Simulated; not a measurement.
The numbers below are computed, except where a source is named.
Es4+, 95 electrons, occupied as [Rn] 5f9.

Level of theory: scalar-relativistic Kohn-Sham, PBEsol, spin-polarised, spherical densities, finite nucleus; open shells are filled with parallel spins first (spin-orbit coupling, left out, can overturn this in heavy ions); Fermi nuclear charge, rms radius 5.85 fm (estimated from 0.836 A^(1/3) + 0.57 fm) (a radial shooting solver on a logarithmic mesh with Libxc functionals).

Energy parts (hartree):
part                       energy
total                 -33783.5996
kinetic                41049.2313
electron-nucleus      -86583.2195
Hartree                12281.1196
exchange-correlation    -530.7311

Orbitals (lengths in bohr, moments of r in powers of bohr; <r^-3> diverges for s and p1/2; r(90%) holds 90 % of the orbital's charge):
\begin{tabular}{lrrrrr}
orbital & occ. & eigenvalue (hartree) & <r^-3> & r(90%) & <r> \\ \hline
1s up & 1 & -5107.850 & - & 0.0228 & 0.01220 \\
1s down & 1 & -5107.850 & - & 0.0228 & 0.01220 \\
2s up & 1 & -984.4513 & - & 0.0802 & 0.05116 \\
2s down & 1 & -984.4501 & - & 0.0802 & 0.05116 \\
2p up & 3 & -795.5616 & 65300 & 0.0799 & 0.04873 \\
2p down & 3 & -795.5604 & 65300 & 0.0799 & 0.04873 \\
3s up & 1 & -255.6015 & - & 0.195 & 0.1323 \\
3s down & 1 & -255.5743 & - & 0.195 & 0.1323 \\
3p up & 3 & -204.0381 & 16310 & 0.207 & 0.1382 \\
3p down & 3 & -204.0093 & 16310 & 0.207 & 0.1382 \\
3d up & 5 & -164.1799 & 1685 & 0.195 & 0.1262 \\
3d down & 5 & -164.1569 & 1685 & 0.195 & 0.1262 \\
4s up & 1 & -69.09298 & - & 0.406 & 0.2842 \\
4s down & 1 & -69.07482 & - & 0.406 & 0.2842 \\
4p up & 3 & -52.29464 & 4458 & 0.446 & 0.3094 \\
4p down & 3 & -52.27888 & 4457 & 0.446 & 0.3094 \\
4d up & 5 & -37.12010 & 426.0 & 0.472 & 0.3198 \\
4d down & 5 & -37.10247 & 426.0 & 0.472 & 0.3197 \\
4f up & 7 & -21.67683 & 98.02 & 0.476 & 0.3101 \\
4f down & 7 & -21.65006 & 98.02 & 0.476 & 0.3100 \\
5s up & 1 & -17.19615 & - & 0.814 & 0.5779 \\
5s down & 1 & -17.11353 & - & 0.812 & 0.5769 \\
5p up & 3 & -11.82159 & 1144 & 0.929 & 0.6544 \\
5p down & 3 & -11.71794 & 1151 & 0.927 & 0.6532 \\
5d up & 5 & -6.64402 & 92.01 & 1.09 & 0.7547 \\
5d down & 5 & -6.52526 & 92.61 & 1.09 & 0.7536 \\
5f up & 7 & -1.89852 & 11.89 & 1.63 & 1.045 \\
5f down & 2 & -1.78350 & 11.72 & 1.66 & 1.059 \\
6s up & 1 & -3.81503 & - & 1.76 & 1.242 \\
6s down & 1 & -3.71456 & - & 1.77 & 1.251 \\
6p up & 3 & -2.47987 & 199.2 & 2.17 & 1.519 \\
6p down & 3 & -2.40838 & 191.5 & 2.20 & 1.537 \\
6d up & 0 & -1.30367 & 10.18 & 3.06 & 2.099 \\
6d down & 0 & -1.26830 & 9.535 & 3.12 & 2.138 \\
7s up & 0 & -1.24368 & - & 3.83 & 2.731 \\
7s down & 0 & -1.22380 & - & 3.87 & 2.761 \\
\end{tabular}

The highest occupied level is 5f down at -48.531 eV. The density falls to 0.001 e/bohr^3 at r = 3.18 bohr. Spin moment in Bohr magnetons: 5. Summed over all electrons, <r^2> = 44.90 bohr^2, which gives a Langevin (diamagnetic) susceptibility term of -35.6 x 10^-6 cm^3/mol.

The calculation behind this took 0.33 s of wall time on one thread (processor not recorded).
